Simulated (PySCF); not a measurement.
Predicted microwave data (PBE0/pcSseg-1 in PySCF (dipole) on a GFN2-xTB geometry, gas phase) for one isomer of C6H14OSi:

```
Rotational constants : A = 2150, B = 1100, C = 810.5 MHz
Dipole components    : |μa| = 0.40 D, |μb| = 0.68 D, |μc| = 0.88 D
Inertial defect      : -70.88 u·Å²
κ                    : -0.57
```

Problem. Which structure is it? (One computed conformer of each.)
A. `[CH3:1][CH2:2][CH2:3][O:4][SiH2:5][CH:6]1[CH2:7][CH2:8]1` with C1–C2–C3–O4 -175°, C2–C3–O4–Si5 -67°, C3–O4–Si5–C6 -176°, O4–Si5–C6–C7 122°
B. `[CH3:1][C:2](=[O:3])[SiH2:4][C:5]([CH3:6])([CH3:7])[CH3:8]` with C1–C2–Si4–C5 106°
C. `[CH3:1][O:2][CH2:3][SiH2:4][CH2:5][CH:6]1[CH2:7][CH2:8]1` with C1–O2–C3–Si4 178°, O2–C3–Si4–C5 56°, C3–Si4–C5–C6 59°, Si4–C5–C6–C7 -153°

Solution. C. It is COC[SiH2]CC1CC1, an asymmetric top, point group C1. The candidates at the same level (rigid rotor, commonest isotopes):

```csv
SMILES,A (MHz),B (MHz),C (MHz),μa (D),μb (D),μc (D),Δ (u·Å²),point group,rotor
COC[SiH2]CC1CC1,2150,1100,810.5,0.40,0.68,0.88,-70.88,C1,asymmetric top
CCCO[SiH2]C1CC1,6796,598.0,582.4,0.69,0.12,0.16,-51.77,C1,near-prolate asymmetric top
CC(=O)[SiH2]C(C)(C)C,2624,1049,1012,0.92,2.20,0.55,-175.07,C1,near-prolate asymmetric top
```

`CCCO[SiH2]C1CC1` has A 216 % too high; `CC(=O)[SiH2]C(C)(C)C` has C 25 % too high. No structure here is proved a minimum.

Cost: 3 timed runs behind this (PBE0/pcSseg-1 NMR shielding; inputs of 22 atoms) needed 30 s to 2 min of wall time each, on one thread of Arm Neoverse N1 (where recorded). Some hosts were shared, so the times are rough.
